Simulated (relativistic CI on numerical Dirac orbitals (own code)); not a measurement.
# Radial parameters of Rn XLV

Computed by Dirac-Coulomb-Breit CI, orbitals from a KLI potential per configuration, model QED (radiative potential, 1s self-energy scaled to tabulated hydrogen-like ionisation energies), unscaled Slater integrals (own radial code, finite nucleus).

Slater integrals F^k, G^k are unscaled and averaged over j, outside the closed core [Ar] 3d10; ζ comes from projecting the Hamiltonian with its Breit term on Σ l·s of the shell.

- 4s²4p⁶4d⁶: F^2(4d,4d) = 290630, F^4(4d,4d) = 197950, ζ(4d) = 128070 cm⁻¹; <r>(4d) = 0.344, <r^2>(4d) = 0.1354 (bohr units).
- 4s²4p⁶4d⁵4f: F^2(4d,4d) = 290460, F^4(4d,4d) = 197840, ζ(4d) = 127940, F^2(4d,4f) = 293290, F^4(4d,4f) = 190440, G^1(4d,4f) = 291760, G^3(4d,4f) = 204230, G^5(4d,4f) = 151010, ζ(4f) = 25262 cm⁻¹; <r>(4d) = 0.3443, <r^2>(4d) = 0.1356, <r>(4f) = 0.3187, <r^2>(4f) = 0.1149 (bohr units).
- 4s²4p⁵4d⁷: ζ(4p) = 1.0535e+06, F^2(4d,4d) = 290560, F^4(4d,4d) = 197900, F^2(4p,4d) = 291040, G^1(4p,4d) = 359520, G^3(4p,4d) = 230480, ζ(4d) = 127670 cm⁻¹; <r>(4p) = 0.3431, <r^2>(4p) = 0.1336, <r>(4d) = 0.3441, <r^2>(4d) = 0.1355 (bohr units).

(1) Give the Racah parameters of the d shell in 4s²4p⁶4d⁶.

Averages of the first 10 configurations, taken without configuration mixing, which lowers the lowest level and can move excited configurations by several eV; other configurations of the list can lie among them:

```csv
Configuration,Parity,States,Average energy above the lowest level (eV)
4s²4p⁶4d⁶,even,210,69.1
4s²4p⁶4d⁵4f,odd,3528,346.3
4s²4p⁵4d⁷,odd,720,382.4
4s²4p⁴4d⁸,even,675,699.5
4s4p⁶4d⁷,even,240,659.8
4s4p⁶4d⁶4f,odd,5880,934.4
4p⁶4d⁸,even,45,1256.2
4s4p⁵4d⁸,odd,540,971.2
4s²4p⁶4d⁵5s,even,504,767.0
4s²4p⁶4d⁵5d,even,2520,1023.8
```

## Answers

(1) B = F²/49 − 5F⁴/441 = 3687 cm⁻¹ and C = 35F⁴/441 = 15710 cm⁻¹.

Cost: the run behind this took 4.9 s on one thread (processor not recorded).
